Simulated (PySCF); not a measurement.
Compound: CH8Ge2.
SMILES with atom numbers: `[CH3:1][GeH2:2][GeH3:3]` (hydrogens: H4, H5, H6 on C1; H7, H8 on Ge2; H9, H10, H11 on Ge3)

Geometry (GFN2-xTB, Å), atoms numbered from 1 in this order:
```xyz
11
CH8Ge2 angstrom
C     -1.664    0.755   -0.021
Ge    -0.413   -0.768   -0.044
Ge     1.870   -0.100    0.048
H     -2.695    0.416   -0.065
H     -1.483    1.409   -0.871
H     -1.536    1.340    0.887
H     -0.745   -1.693    1.102
H     -0.676   -1.601   -1.274
H      2.280    0.781   -1.095
H      2.213    0.692    1.275
H      2.855   -1.228    0.033
```

A PySCF run (density fitting, gas phase, GFN2-xTB geometry) gave HOMO -7.09 eV, LUMO 0.17 eV, dipole 0.90 D and E = -4197.358 Eh.

**Question.** Which of these levels was it?
A. OPBE/6-31G
B. BLYP/3-21G
C. wB97X/Sadlej pVTZ
D. BHandHLYP/def2-SVPD
E. wB97X-D/6-31G*

**Answer.** A. It is OPBE/6-31G. All candidates on this geometry:

```csv
level and settings,kind,basis functions,SCF cycles,E (Eh),HOMO (eV),LUMO (eV),dipole (D)
BLYP/3-21G,GGA,69,11,-4176.5956,-6.81,0.34,0.91
"OPBE/6-31G, level shift 0.2 Eh, fitting basis def2-qzvpp-jkfit",GGA,79,10,-4197.3575,-7.09,0.17,0.90
BHandHLYP/def2-SVPD,global hybrid,160,9,-4196.2977,-9.20,0.76,0.82
"wB97X/Sadlej pVTZ, grid level 4, damping 0.2 at the start, DIIS from the seventh cycle",range-separated hybrid,224,12,-4196.9323,-10.41,1.13,0.81
"wB97X-D/6-31G*, energy threshold 1e-08 Eh",range-separated hybrid,94,8,-4196.4657,-9.83,2.46,0.87
```

The nearest other candidate, by the summed differences of HOMO and LUMO, is BLYP/3-21G: its HOMO differs by +0.28 eV and its LUMO by +0.17 eV. wB97X-D ran without the empirical dispersion term, which would shift the total energy alone. Cycle counts include a coarse-grid stage where the run had one. All basis functions are spherical, in the Pople sets too.

Timing: 5 timed runs behind this (inputs of 11 atoms) took 7.3 to 44 s of wall time each (median 11 s), on one thread of AMD EPYC 7B13. Of these: BLYP/3-21G NMR shielding, 7.3 s; wB97X-D/6-31G* indirect spin-spin coupling, 7.8 s; OPBE/6-31G NMR shielding, 11 s; TDDFT BHandHLYP/def2-SVPD, 12 s. The times give a sense of scale, and aren't a controlled comparison. The hosts were shared, so the times are rough.
